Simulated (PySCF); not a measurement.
In(Cl)2(OH)(OH2) (Cl2H3InO2), SMILES O.[OH][In]([Cl])[Cl] (of its parts, which are bonded in the computed structure), neutral, multiplicity 1.

The structure is a stationary point at PBE0-D3(BJ)/def2-SVP. The def2 effective core potentials stand for the cores of In; spin–orbit coupling is left out. Other conformers were not sampled.

These are TDA-CAM-B3LYP/def2-SVPD (PySCF) values and carry that method's errors.

Vertical excitations. Gas-phase values at a fixed geometry.

```
state  energy (eV)  λ (nm)      f                                                 main pairs
-----  -----------  ------  -----  ---------------------------------------------------------
S1            5.63     220  0.006                           HOMO→LUMO 74 %, HOMO−3→LUMO 15 %
S2            5.72     217  0.000                                           HOMO−2→LUMO 81 %
S3            5.80     214  0.054         HOMO−3→LUMO 59 %, HOMO−1→LUMO 13 %, HOMO→LUMO 11 %
S4            5.82     213  0.074                                           HOMO−1→LUMO 72 %
S5            6.03     206  0.076                                           HOMO−4→LUMO 86 %
S6            6.92     179  0.145                                           HOMO−5→LUMO 79 %
S7            7.31     170  0.169                       HOMO−6→LUMO 62 %, HOMO−2→LUMO+1 15 %
S8            7.65     162  0.003                         HOMO→LUMO+1 68 %, HOMO→LUMO+2 20 %
S9            7.68     162  0.000                     HOMO−1→LUMO+1 68 %, HOMO−1→LUMO+2 18 %
S10           7.92     157  0.021  HOMO−3→LUMO+1 42 %, HOMO−4→LUMO+1 25 %, HOMO−3→LUMO+2 7 %
T1            5.20     239      0                           HOMO−1→LUMO 61 %, HOMO→LUMO 28 %
T2            5.24     236      0                           HOMO→LUMO 62 %, HOMO−1→LUMO 23 %
T3            5.31     234      0                                           HOMO−3→LUMO 71 %
T4            5.35     232      0                                           HOMO−2→LUMO 78 %
```
Triplets are in the Tamm–Dancoff approximation.
